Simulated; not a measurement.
**Nudged elastic band run: BrFGeH4**

input.yaml

```yaml
crystal:
  periodic: [false, false, false]
  atoms:
    - { symbol: Ge, position_ang: [0.396043, -0.186314, 0.006364] }
    - { symbol: H, position_ang: [0.781831, -0.601928, 1.443086] }
    - { symbol: H, position_ang: [1.59093, 0.379226, -0.796913] }
    - { symbol: F, position_ang: [-0.723791, 1.199533, 0.175527] }
    - { symbol: H, position_ang: [-0.383923, -1.273785, -0.765028] }
    - { symbol: Br, position_ang: [-3.081079, -0.103181, 1.936935] }
    - { symbol: H, position_ang: [-2.162609, 0.703851, 1.151829] }
basis:
  gaussian: { orbitals: def2-SVP }
hamiltonian:
  xc: pbe
  dispersion: d4
neb:
  order_check: false
  images: 7
  f_tol: 0.03
  max_iterations: 60
  spring: 20.0
  final_atoms:
    - { symbol: Ge, position_ang: [-0.60825724, 0.4005156, -0.37740623] }
    - { symbol: H, position_ang: [0.47456899, -1.29554545, 2.40117191] }
    - { symbol: H, position_ang: [0.64126468, 1.05144658, 0.25531806] }
    - { symbol: F, position_ang: [-0.86899231, 1.19055633, -1.92240867] }
    - { symbol: H, position_ang: [-0.55570009, -1.11850923, -0.65198162] }
    - { symbol: Br, position_ang: [-2.44903347, 0.85983656, 0.94877239] }
    - { symbol: H, position_ang: [-0.21644856, -0.97089838, 2.49833416] }
  initial_path:
    images:
      - { positions_ang: [[0.396043, -0.186314, 0.006364], [0.781831, -0.601928, 1.443086], [1.59093, 0.379226, -0.796913], [-0.723791, 1.199533, 0.175527], [-0.383923, -1.273785, -0.765028], [-3.081079, -0.103181, 1.936935], [-2.162609, 0.703851, 1.151829]] }
      - { positions_ang: [[0.28940633, -0.12361398, -0.00282653], [0.60979806, -0.49776483, 1.54456819], [1.54175364, 0.32118305, -0.75654337], [-0.75751448, 1.27189723, 0.04367336], [-0.48565079, -1.23753012, -0.73891613], [-2.94370342, -0.0936595, 1.69729965], [-1.83668733, 0.47689015, 1.36454483]] }
      - { positions_ang: [[0.18276965, -0.06091396, -0.01201707], [0.43776511, -0.39360167, 1.64605038], [1.49257727, 0.26314009, -0.71617373], [-0.79123796, 1.34426147, -0.08818028], [-0.58737858, -1.20127523, -0.71280426], [-2.80632783, -0.08413799, 1.4576643], [-1.51076566, 0.24992929, 1.57726066]] }
      - { positions_ang: [[0.07613298, 0.00178606, -0.0212076], [0.26573217, -0.2894385, 1.74753258], [1.44340091, 0.20509714, -0.6758041], [-0.82496144, 1.4166257, -0.22003393], [-0.68910636, -1.16502035, -0.68669239], [-2.66895225, -0.07461649, 1.21802895], [-1.184844, 0.02296844, 1.78997649]] }
      - { positions_ang: [[-0.0305037, 0.06448607, -0.03039814], [0.09369922, -0.18527533, 1.84901477], [1.39422454, 0.14705419, -0.63543446], [-0.85868492, 1.48898994, -0.35188757], [-0.79083415, -1.12876547, -0.66058053], [-2.53157667, -0.06509499, 0.9783936], [-0.85892233, -0.20399241, 2.00269232]] }
      - { positions_ang: [[-0.17494208, 0.14849346, -0.11715016], [0.18891667, -0.46284286, 1.98705405], [1.20598458, 0.37315229, -0.41274633], [-0.86126177, 1.41438153, -0.74451784], [-0.73205064, -1.12620141, -0.6584308], [-2.51094087, 0.1661379, 0.9709883], [-0.69830388, -0.39571891, 2.12660278]] }
      - { positions_ang: [[-0.31938047, 0.23250084, -0.20390218], [0.28413411, -0.74041039, 2.12509334], [1.01774461, 0.59925038, -0.1900582], [-0.86383862, 1.33977313, -1.13714812], [-0.67326712, -1.12363735, -0.65628108], [-2.49030507, 0.39737078, 0.963583], [-0.53768544, -0.5874454, 2.25051324]] }
      - { positions_ang: [[-0.46381885, 0.31650822, -0.29065421], [0.37935155, -1.01797792, 2.26313262], [0.82950464, 0.82534848, 0.03262993], [-0.86641546, 1.26516473, -1.52977839], [-0.61448361, -1.12107329, -0.65413135], [-2.46966927, 0.62860367, 0.9561777], [-0.377067, -0.77917189, 2.3744237]] }
      - { positions_ang: [[-0.60825724, 0.4005156, -0.37740623], [0.47456899, -1.29554545, 2.40117191], [0.64126468, 1.05144658, 0.25531806], [-0.86899231, 1.19055633, -1.92240867], [-0.55570009, -1.11850923, -0.65198162], [-2.44903347, 0.85983656, 0.94877239], [-0.21644856, -0.97089838, 2.49833416]] }
```

Command:

```bash
$ dft run input.yaml --threads 2 --pin off --max-ram 3072MiB --backend cpu --events-out ev --progress --plain --runs-dir out
```

Output, in part (warnings, iteration lines, the closing report on the highest movable image, with atoms numbered from 0):

```
NEB end point (image 0): max|allowed force component| = 1.563e-2 eV/Å (the criterion of neb.relax_end_points is 1.000e-2)
NEB end point (image 8): max|allowed force component| = 9.857e-3 eV/Å (the criterion of neb.relax_end_points is 1.000e-2)
NEB iter   1: max|band force component| = 7.561e0 eV/Å  barrier→ = 2.8243 eV  barrier← = 3.2248 eV  Δτ_max = 0.2000 Å  (221 SCF iters)
NEB iter   2: max|band force component| = 3.429e0 eV/Å  barrier→ = 1.9442 eV  barrier← = 2.3447 eV  Δτ_max = 0.2000 Å  (219 SCF iters)
NEB iter   3: max|band force component| = 1.488e0 eV/Å  barrier→ = 1.7782 eV  barrier← = 2.1787 eV  Δτ_max = 0.1981 Å  (204 SCF iters)
NEB iter   4: max|band force component| = 6.564e-1 eV/Å  barrier→ = 1.6073 eV  barrier← = 2.0078 eV  Δτ_max = 0.1670 Å  (193 SCF iters)
NEB iter   5: max|band force component| = 7.104e-1 eV/Å  barrier→ = 1.4957 eV  barrier← = 1.8962 eV  Δτ_max = 0.0752 Å  (183 SCF iters)
NEB iter   6: max|band force component| = 6.238e-1 eV/Å  barrier→ = 1.4188 eV  barrier← = 1.8193 eV  CI = image 4  Δτ_max = 0.0854 Å  (181 SCF iters)
NEB iter   7: max|band force component| = 3.282e-1 eV/Å  barrier→ = 1.5772 eV  barrier← = 1.9777 eV  CI = image 4  Δτ_max = 0.1371 Å  (187 SCF iters)
NEB iter   8: max|band force component| = 1.055e0 eV/Å  barrier→ = 1.5914 eV  barrier← = 1.9919 eV  CI = image 4  Δτ_max = 0.0667 Å  (182 SCF iters)
NEB iter   9: max|band force component| = 1.846e-1 eV/Å  barrier→ = 1.5912 eV  barrier← = 1.9917 eV  CI = image 4  Δτ_max = 0.1109 Å  (179 SCF iters)
NEB iter  10: max|band force component| = 2.476e-1 eV/Å  barrier→ = 1.5751 eV  barrier← = 1.9756 eV  CI = image 4  Δτ_max = 0.0555 Å  (178 SCF iters)
NEB iter  11: max|band force component| = 1.915e-1 eV/Å  barrier→ = 1.5649 eV  barrier← = 1.9655 eV  CI = image 4  Δτ_max = 0.0554 Å  (184 SCF iters)
NEB iter  12: max|band force component| = 1.611e-1 eV/Å  barrier→ = 1.5561 eV  barrier← = 1.9566 eV  CI = image 4  Δτ_max = 0.0554 Å  (179 SCF iters)
NEB iter  13: max|band force component| = 2.038e-1 eV/Å  barrier→ = 1.5517 eV  barrier← = 1.9522 eV  CI = image 4  Δτ_max = 0.1106 Å  (179 SCF iters)
NEB iter  14: max|band force component| = 1.497e-1 eV/Å  barrier→ = 1.5491 eV  barrier← = 1.9496 eV  CI = image 4  Δτ_max = 0.1855 Å  (179 SCF iters)
NEB iter  15: max|band force component| = 6.533e-2 eV/Å  barrier→ = 1.5477 eV  barrier← = 1.9482 eV  CI = image 4  Δτ_max = 0.0431 Å  (181 SCF iters)
NEB iter  16: max|band force component| = 6.687e-2 eV/Å  barrier→ = 1.5471 eV  barrier← = 1.9476 eV  CI = image 4  Δτ_max = 0.0216 Å  (184 SCF iters)
NEB iter  17: max|band force component| = 2.066e-2 eV/Å  barrier→ = 1.5467 eV  barrier← = 1.9472 eV  CI = image 4  Δτ_max = 0.0140 Å  (187 SCF iters)
NEB iter  18: max|band force component| = 4.068e-2 eV/Å  barrier→ = 1.5466 eV  barrier← = 1.9471 eV  CI = image 4  Δτ_max = 0.0309 Å  (29 SCF iters)
NEB iter  19: max|band force component| = 2.654e-2 eV/Å  barrier→ = 1.5465 eV  barrier← = 1.9470 eV  CI = image 4  Δτ_max = 0.0000 Å  (365 SCF iters)
Total energy: -129306.14542421 eV, -4751.9131974864 hartree
Atom 0 at    -0.171293     0.070520    -0.061608 Å, force     0.005207    -0.007608     0.005746 eV/Å
Atom 1 at     0.062825    -0.641548     1.559009 Å, force     0.002104     0.000268    -0.002874 eV/Å
Atom 2 at     1.303690     0.554947    -0.009467 Å, force    -0.000975     0.000894     0.000132 eV/Å
Atom 3 at    -0.882216     1.428040    -0.930989 Å, force    -0.002885     0.002129    -0.003495 eV/Å
Atom 4 at    -0.570561    -1.239244    -0.766245 Å, force     0.000024     0.003102    -0.000324 eV/Å
Atom 5 at    -2.444907     0.321301     1.565608 Å, force     0.004036    -0.000438     0.001974 eV/Å
Atom 6 at    -0.880135    -0.376614     1.795493 Å, force    -0.007510     0.001654    -0.001158 eV/Å
Dipole moment:     0.529245    -0.380838    -0.009265 e Å
```

It converged. The band force fell under the threshold earlier too, but the program's further tests of the path sent the band on. Another band between the same ends (7 images) ends at a top of the same energy, where a vibrational analysis finds 1 clearly imaginary mode. The orbitals stay closed-shell, which can raise the energy where a bond breaks towards radicals; this wasn't checked here.

Final band (atoms are numbered from 1 in the order of the input):

```csv
image,path coordinate (Å),energy (kJ/mol),Ge1–H2 (Å),Br6–H7 (Å),Ge1–Br6 (Å)
0,0.00,0.0,1.54,1.45,3.98
1,0.87,11.4,1.55,1.44,4.05
2,1.73,24.3,1.56,1.44,4.01
3,2.60,54.1,1.58,1.47,3.41
4,3.47,149.2,1.79,1.73,2.81
5,4.08,64.9,2.12,2.10,2.49
6,4.69,-8.9,2.53,2.44,2.35
7,5.30,-34.7,2.98,2.84,2.32
8,5.91,-38.6,3.43,3.28,2.31
```

Time of the run: 99 s on 2 threads of Intel(R) Xeon(R) 6975P-C (Granite Rapids) (shared host), peak memory 0.16 GiB.
